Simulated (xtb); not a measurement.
ClGa, charge -1, doublet, geometry from GFN2-xTB (such geometries of metal compounds can be far from the true shape) (a state made from the parent by changing its charge; the spin is typed, not shown lowest), atoms displaced at random by about 0.06 Å a coordinate; GFN2-xTB in xtb.

This input is right and runs as meant.

The xtb input:
```
$ xtb mol.xyz --gfn 2 --chrg -1 --uhf 1 --opt --json

# file mol.xyz
2

Ga    -0.08505996    -0.01507187    -0.90734933
Cl    -0.02701017     0.00917133     1.58353154
```

It converges to -5.91270 Eh.

Edit:
```diff
-$ xtb mol.xyz --gfn 2 --chrg -1 --uhf 1 --opt --json
+$ xtb mol.xyz --gfn 3 --chrg -1 --uhf 1 --opt --json
```

Problem. What does the program do after this edit?

Solution. --gfn 3 names no method. The program accepts it and gives the same energy as the correct input, -5.91270 Eh, so here the slip does no harm.

Edit:
```diff
-$ xtb mol.xyz --gfn 2 --chrg -1 --uhf 1 --opt --json
+$ xtb mol.xyz --gfn 2 --chrg -1 --uhf 1 --opt --solvent --json
```

Problem. What does the program do after this edit?

Solution. An option is misspelt. The program ignores the option; the run is otherwise unchanged.

Edit:
```diff
-$ xtb mol.xyz --gfn 2 --chrg -1 --uhf 1 --opt --json
+$ xtb mol.xyz --gfn 2 --chrg -1 --uhf 1 --opt --iterations 3 --json
```

Problem. What happens when this is run?

Solution. --iterations 3 is too few SCF cycles. The run doesn't converge: `-1- scf: Self consistent charge iterator did not converge`.
